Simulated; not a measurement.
Frontier orbitals of CH3ClF3NW (`C[N]=[W]([F])([F])([F])[Cl]`).

Cartesian coordinates in Å:
```
C 0.3140 1.1707 -1.3048
N 0.0417 0.2193 -0.2946
W -0.2743 -0.9134 0.9347
F -1.3879 -2.2067 0.1720
F -1.8308 -0.2694 1.7373
F 1.0805 -2.1793 0.7260
Cl 0.8929 -0.0901 2.7331
H 0.9692 1.9499 -0.9051
H 0.8110 0.6885 -2.1506
H -0.6163 1.6306 -1.6481
```

The species carries charge 0 and has multiplicity 1. Correlated methods include outer-core shells of W, which these sets cover unevenly. W: def2 effective core potential. The structure was optimised at the PBE0-D4/def2-TZVP level. Basis def2-TZVPP, the Gaussian-basis code of the program.

Orbital energies of one run (eV). Highest occupied ones, from the top: -11.56, -11.91, -12.26, -13.06, -13.62, -14.44, -15.05, -15.17, -15.36, -15.87, -16.15, -16.66, -17.04, -17.11. Empty: -0.94, 0.39, 0.85, 0.95, 2.19, 3.10.

**Question.** Which functional gave them?
A. BLYP
B. B3LYP
C. ωB97M-V
D. LC-ωPBE

**Answer.** D. HOMO energies: LC-ωPBE -11.56, ωB97M-V -11.08, B3LYP -8.64, BLYP -7.35 eV.

B3LYP here is the variant with VWN-RPA as its local correlation; programs differ in this. LC-ωPBE has ω = 0.4 bohr⁻¹.

Wall-clock times of runs on this molecule (10 atoms): LC-wPBE/def2-TZVPP single point, 5 s; B97M-V/def2-TZVPP single point, 20 s; wB97M-V/def2-TZVPP single point, 23 s; PBE0-D4/def2-TZVP vibrational analysis, 4.9 min. They ran on 4 threads of Arm Neoverse V1. The hosts were shared with other jobs. The program was a development build.
